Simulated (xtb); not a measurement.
The aim was a calculation of CH₃Be, doublet, geometry from GFN2-xTB (such geometries of metal compounds can be far from the true shape) (the spin is typed, not shown lowest), atoms displaced at random by about 0.06 Å a coordinate with GFN2-xTB in xtb 6.7.1.

The xtb input:
```
$ xtb mol.xyz --gfn 2 --chrg 0 --uhf 1 --opt --cycles 2 --json

# file mol.xyz
5

Be    -0.93219117    -0.57542192    -0.77270465
C      0.23265346     0.19789488     0.15761927
H      0.91281435    -0.53039217     0.90047225
H     -0.13372365     0.83860783     0.99648413
H      1.06126616     0.60181855    -0.42247122
```

It wrote (shortened):

```
     2   6 C        3.614    -0.282    26.894     7.484
     3   1 H        0.928    -0.009     3.212     2.802
     4   1 H        0.925    -0.020     3.431     2.897
     5   1 H        0.924    -0.023     3.482     2.918

 Mol. C6AA /au·bohr⁶  :        324.215395
 Mol. C8AA /au·bohr⁸  :       9412.957853
 Mol. α(0) /au        :         41.176193

Wiberg/Mayer (AO) data.
largest (>0.10) Wiberg bond orders for each atom

 ---------------------------------------------------------------------------
     #   Z sym  total        # sym  WBO       # sym  WBO       # sym  WBO
 ---------------------------------------------------------------------------
     1   4 Be   0.979 --     2 C    0.913
     2   6 C    3.836 --     3 H    0.977     4 H    0.973     5 H    0.973
                             1 Be   0.913
     3   1 H    1.000 --     2 C    0.977
     4   1 H    1.000 --     2 C    0.973
     5   1 H    0.999 --     2 C    0.973
 ---------------------------------------------------------------------------

Topologies differ in total number of bonds
Writing topology from bond orders to xtbtopo.mol

molecular dipole:
                 x           y           z       tot (Debye)
 q only:       -0.804      -0.497      -0.631
   full:       -0.166      -0.089      -0.136       0.591
molecular quadrupole (traceless):
                xx          xy          yy          xz          yz          zz
 q only:        0.439       0.911      -0.387       1.202       0.742      -0.052
  q+dip:       -0.161      -0.217       0.089      -0.222      -0.187       0.072
   full:       -0.543      -0.896       0.458      -1.133      -0.718       0.085

optimized geometry written to: xtbopt.xyz

           -------------------------------------------------
          | TOTAL ENERGY               -4.224092238213 Eh   |
          | GRADIENT NORM               0.045190722241 Eh/α |
          | HOMO-LUMO GAP               2.714108883561 eV   |
           -------------------------------------------------

normal termination of xtb
```

Problem. Find the mistake and give the fix.

Solution. --cycles 2 stops the optimiser early. The run doesn't converge: `*** FAILED TO CONVERGE GEOMETRY OPTIMIZATION IN 2 ITERATIONS ***`. Mend: leave the default.
```diff
-$ xtb mol.xyz --gfn 2 --chrg 0 --uhf 1 --opt --cycles 2 --json
+$ xtb mol.xyz --gfn 2 --chrg 0 --uhf 1 --opt --json
```
The mended run converges to -4.22585 Eh.
